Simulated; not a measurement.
Species: Ni2+. Configuration: [Ar] 3d8.

Method: Dirac Kohn-Sham, PBE, spin-unpolarised, spherical densities, finite nucleus; open shells are shared between the two j in proportion to 2j + 1; Fermi nuclear charge, rms radius 3.7757 fm; computed with a radial shooting solver on a logarithmic mesh with Libxc functionals.

Energy parts (hartree):
part                       energy
total                 -1519.59279
kinetic                1544.17369
electron-nucleus      -3632.30136
Hartree                 631.40181
exchange-correlation    -62.86693

Orbitals (lengths in bohr, moments of r in powers of bohr; r(90%) holds 90 % of the orbital's charge):
orbital  occ.  eigenvalue (hartree)      <r>     <r^2>  r(90%)
1s1/2       2             -302.4478  0.05409  0.003935  0.0966
2s1/2       2             -36.78155   0.2447   0.07073   0.379
2p1/2       2             -32.17484   0.2131   0.05583   0.349
2p3/2       4             -31.53218   0.2163   0.05740   0.354
3s1/2       2              -4.80369   0.7406    0.6338    1.11
3p1/2       2              -3.40135   0.7722    0.7041    1.19
3p3/2       4              -3.32047   0.7823    0.7225    1.21
3d3/2     3.2              -1.04777   0.9656     1.219    1.68
3d5/2     4.8              -1.03876   0.9714     1.234    1.69
4s1/2       0              -0.79548    2.349     6.268    3.47
4p1/2       0              -0.55570    2.811     9.014    4.18
4p3/2       0              -0.55012    2.837     9.175    4.22

The highest occupied level is 3d5/2 at -28.266 eV. The density falls to 0.001 e/bohr^3 at r = 2.97 bohr.

Timing: the calculation behind this took 0.12 s on one thread (processor not recorded).
